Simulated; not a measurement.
Results of a calculation; reference values are marked as such.
All-electron atom: the radium ion Ra4+ in [Hg] 6p4. Level of theory: Dirac Kohn-Sham, BP86, spin-unpolarised, spherical densities, point nucleus; open shells are shared between the two j in proportion to 2j + 1 (a radial shooting solver on a logarithmic mesh with Libxc functionals).

Radial electron density D(r) = 4 pi r^2 rho(r):

r (bohr),D(r) (e/bohr)
0.002487,56.99
0.003344,77.08
0.004496,99.05
0.006044,119.1
0.008126,131.6
0.01093,132.2
0.01469,123.2
0.01975,117.4
0.02655,130.3
0.03541,157.1
0.04761,167.7
0.06402,146.0
0.08607,136.7
0.1157,159.6
0.1556,141.9
0.2092,98.21
0.2812,109.5
0.3781,99.15
0.5043,52.45
0.678,34.67
0.9115,25.58
1.226,12.91
1.648,6.728
2.215,2.999
2.978,0.6449
4.004,0.04751
5.384,0.0009294

D(r) has 4 maxima, at r = 0.00954, 0.0450, 0.124, 0.315 bohr, and minima at 0.0193, 0.0795, 0.223 bohr, inside which lie 2.06, 10.97, 30.05 electrons.

Timing: the run behind this took 0.2 s on one thread (processor not recorded).
